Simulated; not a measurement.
One start relaxed at several levels (unnamed code in def2-TZVP; correlated levels with the program's default frozen cores; the program runs unrestricted): Li2Si, multiplicity 3.

```xyz
3

Li    -2.0074    -0.4751    -0.0026
Si    -0.0194     0.9630    -0.0062
Li     2.0268    -0.4879     0.0088
```
Charge 0, spin multiplicity 3.

MP2 started from a stationary point reached with r2SCANh/def2-TZVP; CCSD(T) started from a stationary point reached with r2SCANh/def2-TZVP. Bonds are judged by distance (1.2 times the sum of covalent radii, 1.32 for bridging hydrogen, 1.5 where pieces are held stiffly; atoms across a flat four-ring of two O, N, S or halogen bridges, and doubly bridged s-block atoms, are not joined).

The multiplicity alone is fixed; the levels may sit in different spatial states.

```tsv
level	first stationary point	lowering from it (kcal/mol)	final structure	point group	Li–Si bonds (Å)	lowest mode (cm⁻¹)	rough cost (core-s, shared machine)
r2SCANh	minimum	0.0	same bonds	D∞h	2.396	64	70
CAM-B3LYP	minimum	0.0	same bonds	D∞h	2.364	73	50
MP2	minimum	0.0	same bonds	D∞h	2.402	66	20 (from a pre-relaxed start)
CCSD(T)	minimum	0.0	same bonds	D∞h	2.395	62	200 (from a pre-relaxed start)
```

No other multiplicity that converged ends lower.
r2SCANh, CAM-B3LYP: At the end point <S²> = 2.01.
MP2, CCSD(T): At the end point <S²> of the reference = 2.02.
MP2, CCSD(T): Frozen core orbitals: 5, fewer than the noble-gas cores hold.
